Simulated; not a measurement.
A set of 12 reactions (ligand exchange), with CCSD(T)/CBS values in kJ/mol:

| reaction | ΔE |
| --- | --- |
| `NBNC=O` + HBr → `NBBr` + `NC=O` | -4.8 |
| `CO[C](=N)[SnH3]` + `CCS` → `CC[S][SnH3]` + `COC=N` | -94.3 |
| `C[SiH2]C(F)(F)F` + `N=CF` → `C[SiH2]/N=C/F` + `FC(F)F` | -80.1 |
| `[CH3][GaH2]` + `OCC(F)(F)F` → `FC(F)(F)C[O][GaH2]` + CH₄ | -90.7 |
| `[F][Ge]([F])([F])[c]1ccccc1` + H₂S → `[F][Ge]([F])([F])[SH]` + `c1ccccc1` | -34.8 |
| `BCBCC` + `N=C(O)Cl` → `BOC(=N)Cl` + `CBCC` | -83.4 |
| `[BH2][AlH][S]C` + `CNCN` → `BN(C)CN` + `C[S][AlH2]` | -187.9 |
| `[SiH3][SiH]1CSS1` + `[OH][Al]([O][SiH3])[O][SiH3]` → `[SiH3][O][Al]([O][SiH3])[O][SiH3]` + `C1[SiH2]SS1` | -103.2 |
| `COB(C)O[SiH3]` + `[CH2]1[NH][AlH]1` → `[SiH3][N]1[CH2][AlH]1` + `COB(C)O` | 17.5 |
| `C[N](C)[Al]([OH])[OH]` + CH₃NH₂ → `C[NH][Al]([OH])[OH]` + `CNC` | -2.3 |
| `NBPS` + H₂Se → `NB[SeH]` + `PS` | -56.9 |
| `[Cl][SnH2][I]` + CH₃SH → `C[S][SnH2][Cl]` + HI | 49.5 |

Program: an electronic-structure code. Geometries: PBE0-D4/def2-TZVP. ΔE: electronic, gas phase. CCSD(T)/CBS adds triple-zeta CCSD(T) − MP2 to the extrapolated MP2 energy (def2 sets, frozen cores). This one scheme is used for every species. DFT in def2-TZVPP. B3LYP here is the variant with VWN-RPA as its local correlation; programs differ in this. Elements past krypton have def2 core potentials. For Br, Ga, Ge, I, Se, Sn outer-core shells are correlated without core-valence functions, which leaves a few kJ/mol of doubt a bond. Scalar relativity is left out up to krypton. Each species was taken in one conformer, which may not be the lowest. Close contacts that the SMILES don't draw, and that count in the energies: S···Si 2.66 Å in `[SiH3][SiH]1CSS1`; S···Si 2.66 Å in `C1[SiH2]SS1`.

(1) Give the mean, mean absolute and largest difference (level minus CCSD(T)/CBS, kJ/mol) for: PBE-D4, r2SCAN-D4, B3LYP-D4, ωB97X-V, ωB97M-V, PBE0, B3LYP, HF/def2-TZVPP, MP2/def2-TZVPP, SCS-MP2/def2-TZVPP, CCSD/def2-TZVPP, HF/def2-QZVPP, MP2/def2-QZVPP, SCS-MP2/def2-QZVPP. (An estimate is asked.)

The largest T1 diagnostic in the set is 0.016, for `NC=O` (customary mark 0.02).

CCSD(T)/CBS is a level of theory with its own doubt, and the functionals carry their triple-zeta basis error, so these figures describe this set and don't rank the functionals.

Answers

(1) The program gave:
| level | mean | mean absolute | largest |
| --- | --- | --- | --- |
| PBE-D4 | 3.0 | 6.6 | 28.4 |
| r2SCAN-D4 | -0.8 | 3.2 | -8.5 |
| B3LYP-D4 | -0.9 | 2.3 | -6.8 |
| ωB97X-V | 0.3 | 1.8 | -4.2 |
| ωB97M-V | -0.6 | 2.2 | -5.0 |
| PBE0 | 1.4 | 4.8 | 14.1 |
| B3LYP | -1.2 | 2.7 | -10.1 |
| HF/def2-TZVPP | -5.2 | 11.0 | -37.4 |
| MP2/def2-TZVPP | -3.3 | 4.3 | -11.5 |
| SCS-MP2/def2-TZVPP | -3.2 | 4.1 | -12.8 |
| CCSD/def2-TZVPP | -0.7 | 3.0 | -7.1 |
| HF/def2-QZVPP | -5.4 | 11.9 | -40.3 |
| MP2/def2-QZVPP | -3.1 | 3.6 | -10.0 |
| SCS-MP2/def2-QZVPP | -3.0 | 3.2 | -12.9 |

Wall times of runs on species here (2 to 16 atoms): PBE-D4/def2-TZVPP single point (48 runs), 0.2 to 15 s each on 2 to 8 threads, plus one NVIDIA H100 GPU for 3 of the runs; B97M-V/def2-TZVPP single point (41 runs), 0.55 to 20 s each on 2 to 8 threads, plus one NVIDIA H100 GPU for 2 of the runs; wB97M-V/def2-TZVPP single point (48 runs), 0.7 to 24 s each on 2 to 8 threads, plus one NVIDIA H100 GPU for 3 of the runs; PBE0-D4/def2-TZVP vibrational analysis (40 runs), 1.7 s to 5.9 min each on 2 to 8 threads, plus one NVIDIA H100 GPU for 2 of the runs. They ran on various AMD EPYC, Arm Neoverse and Intel Xeon processors (where recorded). Some hosts and some GPUs were shared, so the times are rough. The program was a development build.
